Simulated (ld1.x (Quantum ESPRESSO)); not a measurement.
## Logarithmic derivatives: Cr (Z = 24), TM

```json
{"Element": "Cr", "Generator": "ld1.x (Quantum ESPRESSO) 7.5", "Type": "norm-conserving Troullier–Martins (Kleinman–Bylander form)", "Functional": "PBE", "Relativity": "scalar-relativistic", "Frozen core": "[Ne] 3s2", "Valence charge": "12", "Reference configuration": "3p6 3d5 4s0.5 4p0.5", "Partial waves": "4s (bound): rc 2.00 bohr; 3p (bound): rc 1.00 bohr; 3d (bound): rc 2.25 bohr", "Local potential": "all-electron potential smoothed inside 1.80 bohr (lloc = -2)", "Core correction": "none"}
```

Occupied shells without a wave of their own: 4p. They enter only through the test configuration that unscreens the potential.

The phase is arctan(r·u′/u) with u = r·R(r), unwrapped; energies in Ry, scanned from -5 to 5 Ry. A pole is an energy at which the radial function vanishes at the test radius. The pseudo phase is shifted by a multiple of π to meet the all-electron one at the reference energy, and phase errors are pseudo minus all-electron; the curves can meet again beyond the range given. Levels narrower than the energy grid can be missing from the lists of poles.

```json
{"channel": "s", "radius (bohr)": "2.44", "reference energy (Ry)": "-0.33", "poles, all-electron": "2.69", "poles, pseudo": "1.08, 3.84", "unbroken range about the reference energy with phases within 0.05 rad": "below 0.2", "phase error 1 Ry above the reference energy (rad)": "-0.111"}
{"channel": "p", "radius (bohr)": "2.44", "reference energy (Ry)": "-3.39", "poles, all-electron": "-3.34, 3.73", "poles, pseudo": "-3.34, 4.19", "unbroken range about the reference energy with phases within 0.05 rad": "below 0.0", "phase error 1 Ry above the reference energy (rad)": "+0.002"}
{"channel": "d", "radius (bohr)": "2.44", "reference energy (Ry)": "-0.27", "poles, all-electron": "0.03", "poles, pseudo": "0.04", "unbroken range about the reference energy with phases within 0.05 rad": "below 1.1", "phase error 1 Ry above the reference energy (rad)": "+0.025"}
```

Phases in the p channel:

| E (Ry) | all-electron | pseudo |
| --- | --- | --- |
| -5.00 | 1.369 | 1.369 |
| -4.74 | 1.360 | 1.361 |
| -4.48 | 1.350 | 1.350 |
| -4.22 | 1.336 | 1.336 |
| -3.96 | 1.313 | 1.314 |
| -3.70 | 1.259 | 1.260 |
| -3.44 | -0.302 | -0.303 |
| -3.18 | -1.716 | -1.715 |
| -2.92 | -1.772 | -1.771 |
| -2.66 | -1.799 | -1.798 |
| -2.40 | -1.821 | -1.819 |
| -2.14 | -1.841 | -1.839 |
| -1.88 | -1.864 | -1.861 |
| -1.62 | -1.889 | -1.885 |
| -1.36 | -1.918 | -1.913 |
| -1.10 | -1.955 | -1.948 |
| -0.84 | -2.002 | -1.991 |
| -0.58 | -2.063 | -2.047 |
| -0.32 | -2.150 | -2.124 |
| -0.06 | -2.278 | -2.235 |
| 0.20 | -2.481 | -2.403 |
| 0.46 | -2.809 | -2.669 |
| 0.72 | -3.278 | -3.070 |
| 0.98 | -3.741 | -3.536 |
| 1.24 | -4.062 | -3.910 |
| 1.50 | -4.260 | -4.153 |
| 1.76 | -4.387 | -4.308 |
| 2.02 | -4.473 | -4.411 |
| 2.28 | -4.535 | -4.484 |
| 2.54 | -4.582 | -4.538 |
| 2.80 | -4.620 | -4.580 |
| 3.06 | -4.651 | -4.614 |
| 3.32 | -4.677 | -4.642 |
| 3.58 | -4.700 | -4.666 |
| 3.84 | -4.721 | -4.687 |
| 4.10 | -4.741 | -4.706 |
| 4.36 | -4.759 | -4.723 |
| 4.62 | -4.778 | -4.740 |
| 4.88 | -4.796 | -4.755 |

Run time: the run behind this took 5.8 s on one thread (processor not recorded).
